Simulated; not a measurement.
Reaction (redistribution): `B[SiH](F)I` + `N[AsH]O` → `B[AsH]N` + `O[SiH](F)I`

Calculated with an electronic-structure code (gas phase, PBE0-D4/def2-TZVP geometries, no zero-point term in ΔE). CCSD(T)/CBS adds triple-zeta CCSD(T) − MP2 to the extrapolated MP2 energy (def2 sets, frozen cores). DFT in def2-TZVPP. B3LYP here is the variant with VWN-RPA as its local correlation; programs differ in this. HSE06 is defined as in plane-wave codes. def2 core potentials past Kr. For As, I outer-core shells are correlated without core-valence functions, which leaves a few kJ/mol of doubt a bond. Scalar relativity is left out up to krypton. One conformer a species, not always the lowest. Close contacts that the SMILES don't draw, and that count in the energies: I···B 2.62 Å in `B[SiH](F)I`.

`B[SiH](F)I`:

```xyz
7

B    -0.816   -0.757    0.010
Si    0.531    0.568    0.460
F     0.178    2.102    0.691
I     0.671    0.044   -1.995
H    -0.528   -1.911    0.096
H    -1.907   -0.394   -0.303
H     1.872    0.348    1.041
```

`N[AsH]O`:

Cartesian coordinates in Å:
```
N 0.173 -0.559 -1.138
As -0.549 -0.562 0.540
O 0.136 0.927 1.310
H 1.081 -0.997 -1.188
H 0.192 0.337 -1.607
H -1.798 0.188 0.097
H 0.764 0.665 1.987
```

`B[AsH]N`:

```xyz
8

B    -0.609    0.403    1.288
As    0.680   -0.670    0.250
N     0.581   -0.109   -1.515
H    -0.838    1.542    1.005
H    -1.040   -0.069    2.297
H    -0.129   -1.952    0.156
H     1.475    0.252   -1.817
H    -0.121    0.603   -1.664
```

`O[SiH](F)I`:

```xyz
6

O     0.184   -0.685    1.141
Si   -0.313    0.229   -0.100
F     0.118    1.744    0.097
I     0.684   -0.507   -2.189
H     1.107   -0.940    1.201
H    -1.779    0.159   -0.151
```

```json
{"level": "LDA (SPW92)", "ΔE (kJ/mol)": "-108.4", "difference from CCSD(T)/CBS": "28.2"}
{"level": "PBE-D4", "ΔE (kJ/mol)": "-106.3", "difference from CCSD(T)/CBS": "30.3"}
{"level": "revPBE-D4", "ΔE (kJ/mol)": "-106.3", "difference from CCSD(T)/CBS": "30.3"}
{"level": "BLYP-D4", "ΔE (kJ/mol)": "-115.9", "difference from CCSD(T)/CBS": "20.7"}
{"level": "r2SCAN-D4", "ΔE (kJ/mol)": "-127.0", "difference from CCSD(T)/CBS": "9.6"}
{"level": "B97M-V", "ΔE (kJ/mol)": "-124.1", "difference from CCSD(T)/CBS": "12.5"}
{"level": "PBE0-D4", "ΔE (kJ/mol)": "-122.2", "difference from CCSD(T)/CBS": "14.4"}
{"level": "B3LYP-D4", "ΔE (kJ/mol)": "-128.6", "difference from CCSD(T)/CBS": "8.0"}
{"level": "r2SCAN0-D4", "ΔE (kJ/mol)": "-136.4", "difference from CCSD(T)/CBS": "0.2"}
{"level": "HSE06-D4", "ΔE (kJ/mol)": "-121.9", "difference from CCSD(T)/CBS": "14.7"}
{"level": "BHLYP-D4", "ΔE (kJ/mol)": "-145.8", "difference from CCSD(T)/CBS": "-9.2"}
{"level": "CAM-B3LYP-D4", "ΔE (kJ/mol)": "-136.6", "difference from CCSD(T)/CBS": "0.0"}
{"level": "ωB97X-V", "ΔE (kJ/mol)": "-131.3", "difference from CCSD(T)/CBS": "5.3"}
{"level": "ωB97M-V", "ΔE (kJ/mol)": "-130.3", "difference from CCSD(T)/CBS": "6.3"}
{"level": "B2PLYP", "ΔE (kJ/mol)": "-133.7", "difference from CCSD(T)/CBS": "2.9"}
{"level": "PBE-QIDH", "ΔE (kJ/mol)": "-134.8", "difference from CCSD(T)/CBS": "1.8"}
{"level": "PBE", "ΔE (kJ/mol)": "-106.9", "difference from CCSD(T)/CBS": "29.7"}
{"level": "revPBE", "ΔE (kJ/mol)": "-107.9", "difference from CCSD(T)/CBS": "28.7"}
{"level": "BLYP", "ΔE (kJ/mol)": "-117.4", "difference from CCSD(T)/CBS": "19.2"}
{"level": "PBE0", "ΔE (kJ/mol)": "-122.7", "difference from CCSD(T)/CBS": "13.9"}
{"level": "B3LYP", "ΔE (kJ/mol)": "-129.8", "difference from CCSD(T)/CBS": "6.8"}
{"level": "r2SCANh", "ΔE (kJ/mol)": "-131.0", "difference from CCSD(T)/CBS": "5.6"}
{"level": "r2SCAN0", "ΔE (kJ/mol)": "-136.5", "difference from CCSD(T)/CBS": "0.1"}
{"level": "HSE06", "ΔE (kJ/mol)": "-122.4", "difference from CCSD(T)/CBS": "14.2"}
{"level": "BHLYP", "ΔE (kJ/mol)": "-147.1", "difference from CCSD(T)/CBS": "-10.5"}
{"level": "CAM-B3LYP", "ΔE (kJ/mol)": "-137.1", "difference from CCSD(T)/CBS": "-0.5"}
{"level": "LC-ωPBE", "ΔE (kJ/mol)": "-131.0", "difference from CCSD(T)/CBS": "5.6"}
{"level": "RPA@PBE/def2-TZVPP", "ΔE (kJ/mol)": "-125.8", "difference from CCSD(T)/CBS": "10.8"}
{"level": "HF/def2-SVP", "ΔE (kJ/mol)": "-165.9", "difference from CCSD(T)/CBS": "-29.3"}
{"level": "MP2/def2-SVP", "ΔE (kJ/mol)": "-137.0", "difference from CCSD(T)/CBS": "-0.4"}
{"level": "CCSD/def2-SVP", "ΔE (kJ/mol)": "-138.0", "difference from CCSD(T)/CBS": "-1.4"}
{"level": "MP2/def2-TZVPP", "ΔE (kJ/mol)": "-136.6", "difference from CCSD(T)/CBS": "0.0"}
{"level": "SCS-MP2/def2-TZVPP", "ΔE (kJ/mol)": "-137.4", "difference from CCSD(T)/CBS": "-0.8"}
{"level": "CCSD/def2-TZVPP", "ΔE (kJ/mol)": "-142.3", "difference from CCSD(T)/CBS": "-5.7"}
{"level": "CCSD(T)/def2-TZVPP", "ΔE (kJ/mol)": "-134.9", "difference from CCSD(T)/CBS": "1.7"}
{"level": "MP2/def2-QZVPP", "ΔE (kJ/mol)": "-137.4", "difference from CCSD(T)/CBS": "-0.8"}
{"level": "SCS-MP2/def2-QZVPP", "ΔE (kJ/mol)": "-138.4", "difference from CCSD(T)/CBS": "-1.8"}
{"level": "HF/CBS(def2)", "ΔE (kJ/mol)": "-171.1", "difference from CCSD(T)/CBS": "-34.5"}
{"level": "MP2/CBS(def2)", "ΔE (kJ/mol)": "-138.2", "difference from CCSD(T)/CBS": "-1.6"}
{"level": "CCSD/CBS(def2)", "ΔE (kJ/mol)": "-144.0", "difference from CCSD(T)/CBS": "-7.4"}
{"level": "CCSD(T)/CBS", "ΔE (kJ/mol)": "-136.6", "difference from CCSD(T)/CBS": "0"}
```

Largest T1 diagnostic among the species: 0.014.

From BLYP to BHLYP (50 % exact exchange), in def2-TZVPP and without D4, ΔE moves by −29.7 kJ/mol. In def2-TZVPP, CCSD(T) changes the Hartree–Fock value by +36.7 kJ/mol (the triples alone add +7.4 kJ/mol) and MP2 changes it by +35.0 kJ/mol.

CCSD(T)/CBS has its own doubt, a few kJ/mol and more with outer-core shells, so smaller differences from it don't rank the levels.

Wall times of runs on species here (6 to 8 atoms): BLYP-D4/def2-TZVPP single point (4 runs), 1.6 to 2.5 s each; LC-wPBE/def2-TZVPP single point (4 runs), 2.1 to 3.4 s each; CCSD(T)/def2-SVP single point (4 runs), 2.8 to 5.5 s each; r2SCAN-D4/def2-TZVPP single point (4 runs), 3.8 to 6.5 s each; MP2/def2-QZVPP single point (4 runs), 14 to 20 s each; PBE0-D4/def2-TZVP vibrational analysis (4 runs), 77 s to 2.3 min each. They ran on 2 threads of Arm Neoverse V1 or Arm Neoverse V2. The hosts were shared, and the program was a development build.
